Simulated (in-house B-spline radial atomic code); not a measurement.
Successive ionisation energies of radon; each step leads to the configuration of the next row (after the last: [Kr] 4d10 4f14 5s2 5p5). Dirac energy differences include first-order Breit, QED and recoil terms. NIST's values go from ground level to ground level; the uncertainty of those that are theory runs from under 0.1 % in few-electron ions to several per cent in heavy many-electron ones. Computed with an all-electron radial atomic-structure program (B-spline basis): Dirac-Hartree-Fock, average of the configuration, finite nuclei.

| ion | configuration | ionisation energy (eV) | tabulated value (eV) | computed minus tabulated (eV) | highest orbital | largest mean radius (bohr) |
| --- | --- | --- | --- | --- | --- | --- |
| Rn | [Xe] 4f14 5d10 6s2 6p6 | 11.1 | 10.7485 | 0.4 | 6p3/2 | 2.5824 |
| Rn+ | [Xe] 4f14 5d10 6s2 6p5 | 19.8 | 18.99 | 0.8 | 6p3/2 | 2.4347 |
| Rn2+ | [Xe] 4f14 5d10 6s2 6p4 | 29.1 | 29.4 | -0.3 | 6p3/2 | 2.3239 |
| Rn3+ | [Xe] 4f14 5d10 6s2 6p3 | 39.0 | 36.9 | 2.1 | 6p3/2 | 2.2341 |
| Rn4+ | [Xe] 4f14 5d10 6s2 6p2 | 49.5 | 52.9 | -3.4 | 6p3/2 | 2.1583 |
| Rn5+ | [Xe] 4f14 5d10 6s2 6p1 | 60.4 | 64 | -3.6 | 6p3/2 | 2.0925 |
| Rn6+ | [Xe] 4f14 5d10 6s2 | 88.2 | 88 | 0.2 | 6s1/2 | 1.7063 |
| Rn7+ | [Xe] 4f14 5d10 6s1 | 102.2 | 102 | 0.2 | 6s1/2 | 1.6701 |
| Rn8+ | [Xe] 4f14 5d10 | 155.8 | 154 | 1.8 | 5d5/2 | 1.0476 |
| Rn9+ | [Xe] 4f14 5d9 | 176.7 | 173.9 | 2.8 | 5d5/2 | 1.029 |
| Rn10+ | [Xe] 4f14 5d8 | 198.2 | 195 | 3.2 | 5d5/2 | 1.0121 |
| Rn11+ | [Xe] 4f14 5d7 | 220.3 | 218 | 2.3 | 5d5/2 | 0.99616 |
| Rn12+ | [Xe] 4f14 5d6 | 242.9 | 240 | 2.9 | 5d5/2 | 0.98114 |
| Rn13+ | [Xe] 4f14 5d5 | 265.9 | 264 | 1.9 | 5d5/2 | 0.96693 |
| Rn14+ | [Xe] 4f14 5d4 | 289.5 | 293 | -3.5 | 5d5/2 | 0.95341 |
| Rn15+ | [Xe] 4f14 5d3 | 313.5 | 317 | -3.5 | 5d5/2 | 0.94053 |
| Rn16+ | [Xe] 4f14 5d2 | 338.0 | 342 | -4.0 | 5d5/2 | 0.92821 |
| Rn17+ | [Xe] 4f14 5d1 | 362.9 | 367 | -4.1 | 5d5/2 | 0.91642 |
| Rn18+ | [Xe] 4f14 | 487.6 | 488 | -0.4 | 5p3/2 | 0.81982 |

Task: Where is the largest jump?

Result: From Rn to Rn+, by a factor of 1.78 (11.139 to 19.78 eV); the highest orbital goes from 6p3/2 to 6p3/2.

Where a p, d or f electron is removed, the computed value is a mean over both j, so it misses the tabulated one by a part of the spin-orbit splitting; averaging over terms and missing correlation add to the gap, relatively most at low charge.

Timing: 20 timed runs behind this took 0.96 to 2.4 s of wall time each (median 1.5 s), on one thread (processor not recorded).
